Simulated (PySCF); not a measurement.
CH3BO, charge -1, doublet, geometry from GFN2-xTB (a state made from the parent by changing its charge; the spin is typed, not shown lowest); HF/3-21G (PySCF).

PySCF was given this input:
```python
from pyscf import gto, scf

mol = gto.Mole()
mol.atom = '''
    B    -1.23168269   -0.14355173   -0.44830487
    H    -1.75682116   -0.54712582    0.58014082
    H    -1.61456931    0.98335581   -0.71417730
    H    -1.47745118   -0.89102625   -1.38148987
    O     1.10898769    0.14207530    0.67742759
    C     0.35589228    0.00599207   -0.27706167
'''
mol.basis = '3-21g'
mol.charge = -1
mol.spin = 1
mol.verbose = 4
mol.build()

mf = scf.UHF(mol)
mf.kernel()
mo_i, mo_e, stable_i, stable_e = mf.stability(internal=True, external=True, return_status=True, nroots=6, tol=1e-6)
print('internally stable:', stable_i, ' externally stable:', stable_e)
if not stable_i:
    umf = mf.copy()
    umf.scf_summary = {}
    umf.kernel(umf.make_rdm1(mo_i, mf.mo_occ))
```

What the program printed (banner, timings and long lists left out):

```
PySCF version 2.14.0

[INPUT] verbose = 4
[INPUT] num. atoms = 6
[INPUT] num. electrons = 23
[INPUT] charge = -1
[INPUT] spin (= nelec alpha-beta = 2S) = 1
[INPUT] symmetry False subgroup None
[INPUT] Mole.unit = angstrom
[INPUT] Symbol           X                Y                Z      unit          X                Y                Z       unit  Magmom
[INPUT]  1 B     -1.231682690000  -0.143551730000  -0.448304870000 AA   -2.327542956468  -0.271273454408  -0.847173424609 Bohr   0.0
[INPUT]  2 H     -1.756821160000  -0.547125820000   0.580140820000 AA   -3.319910842241  -1.033917955478   1.096307263481 Bohr   0.0
[INPUT]  3 H     -1.614569310000   0.983355810000  -0.714177300000 AA   -3.051093805028   1.858273163900  -1.349599501381 Bohr   0.0
[INPUT]  4 H     -1.477451180000  -0.891026250000  -1.381489870000 AA   -2.791978092615  -1.683795582298  -2.610637498161 Bohr   0.0
[INPUT]  5 O      1.108987690000   0.142075300000   0.677427590000 AA    2.095683009614   0.268483406065   1.280152614324 Bohr   0.0
[INPUT]  6 C      0.355892280000   0.005992070000  -0.277061670000 AA    0.672538939047   0.011323371219  -0.523570675915 Bohr   0.0

nuclear repulsion = 54.1833931944204
number of shells = 21
number of NR pGTOs = 54
number of NR cGTOs = 33
basis = 3-21g
ecp = {}

******** <class 'pyscf.scf.uhf.UHF'> ********
method = UHF
initial guess = minao
damping factor = 0
level_shift factor = 0
DIIS = <class 'pyscf.scf.diis.CDIIS'>
diis_start_cycle = 1
diis_space = 8
diis_damp = 0
SCF conv_tol = 1e-09
SCF conv_tol_grad = None
SCF max_cycles = 50
direct_scf = True
direct_scf_tol = 1e-13
number electrons alpha = 12  beta = 11
Set gradient conv threshold to 3.16228e-05
init E= -138.314757866908

cycle= 1 E= -138.242523721205  delta_E= 0.0722  |g|= 0.405  |ddm|= 1.67
cycle= 2 E= -138.287228406954  delta_E= -0.0447  |g|= 0.331  |ddm|= 0.501
cycle= 3 E= -138.325908240739  delta_E= -0.0387  |g|= 0.038  |ddm|= 0.235
cycle= 4 E= -138.327749854109  delta_E= -0.00184  |g|= 0.0125  |ddm|= 0.105
cycle= 5 E= -138.327964084177  delta_E= -0.000214  |g|= 0.00494  |ddm|= 0.0359
cycle= 6 E= -138.328020761985  delta_E= -5.67e-05  |g|= 0.00234  |ddm|= 0.0175
cycle= 7 E= -138.328038755684  delta_E= -1.8e-05  |g|= 0.00172  |ddm|= 0.00682
cycle= 8 E= -138.328054268092  delta_E= -1.55e-05  |g|= 0.00125  |ddm|= 0.00677
cycle= 9 E= -138.32806691682  delta_E= -1.26e-05  |g|= 0.000735  |ddm|= 0.00799
cycle= 10 E= -138.328072297953  delta_E= -5.38e-06  |g|= 0.000291  |ddm|= 0.00719
cycle= 11 E= -138.32807282957  delta_E= -5.32e-07  |g|= 0.000105  |ddm|= 0.00231
cycle= 12 E= -138.328072866323  delta_E= -3.68e-08  |g|= 7.04e-05  |ddm|= 0.000412
cycle= 13 E= -138.328072876558  delta_E= -1.02e-08  |g|= 3.23e-05  |ddm|= 0.000182
cycle= 14 E= -138.328072880196  delta_E= -3.64e-09  |g|= 1.57e-05  |ddm|= 0.00011
cycle= 15 E= -138.328072881228  delta_E= -1.03e-09  |g|= 7.65e-06  |ddm|= 6.33e-05
cycle= 16 E= -138.328072881507  delta_E= -2.79e-10  |g|= 4.48e-06  |ddm|= 3.59e-05
Extra cycle  E= -138.32807288157  delta_E= -6.25e-11  |g|= 3.84e-06  |ddm|= 1.15e-05
converged SCF energy = -138.32807288157  <S^2> = 0.75887466  2S+1 = 2.0088551
uhf_internal: lowest eigs of H = [0.10102227 0.13853664 0.32760963 0.35267165 0.48039124 0.5061932 ]
<class 'pyscf.scf.uhf.UHF'> wavefunction is stable in the internal stability analysis
uhf_real2complex: lowest eigs of H = [0.05409874 0.18434723 0.28538532 0.28572998 0.29984662 0.33192669]
<class 'pyscf.scf.uhf.UHF'> wavefunction is stable in the real -> complex stability analysis
uhf_external: lowest eigs of H = [-4.00494141e-08  5.93208064e-02  7.82334822e-02  1.19535837e-01
  2.31330345e-01  2.50906037e-01]
<class 'pyscf.scf.uhf.UHF'> wavefunction is stable in the UHF/UKS -> GHF/GKS stability analysis
internally stable: True  externally stable: True
```
